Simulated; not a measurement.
Dispersion coefficients C6 (hartree bohr^6) between ground-configuration atoms and ions, from the Casimir-Polder integral (3/pi) of alpha_A(iw) alpha_B(iw). All-electron calculation, non-relativistic Kohn-Sham, LDA (Slater exchange, Perdew-Wang correlation), spin-polarised, spherical densities, point nucleus; open shells are filled with parallel spins first (spin-orbit coupling, left out, can overturn this in heavy ions). Program: a radial shooting solver on a logarithmic mesh with Libxc functionals. Response by self-consistent Sternheimer equations with the Hartree and adiabatic LDA kernel. For heavy and open-shell atoms this level of theory can miss by tens of per cent.

C6,In,In+,In2+,In3+,In4+,In5+,In6+
In,767.8,,,,,,
In+,361.1,181.4,,,,,
In2+,214.3,110.7,68.73,,,,
In3+,73.33,42.81,28.49,14.73,,,
In4+,56.28,33.32,22.41,11.92,9.688,,
In5+,44.71,26.74,18.13,9.844,8.035,6.685,
In6+,36.44,21.97,14.98,8.264,6.767,5.645,4.776

Static polarisabilities (bohr^3): In ([Kr] 4d10 5s2 5p1) 73.98, In+ ([Kr] 4d10 5s2) 26.33, In2+ ([Kr] 4d10 5s1) 14.65, In3+ ([Kr] 4d10) 3.369, In4+ ([Kr] 4d9) 2.494, In5+ ([Kr] 4d8) 1.931, In6+ ([Kr] 4d7) 1.544. The combination rule 2 Ca Cb / ((alpha_b/alpha_a) Ca + (alpha_a/alpha_b) Cb) gives 29.42 for In4+-In+, against 33.32 from the integral.

Cost: 7 timed runs behind this took 0.87 to 3.6 s of wall time each (median 0.89 s), on one thread (processor not recorded).
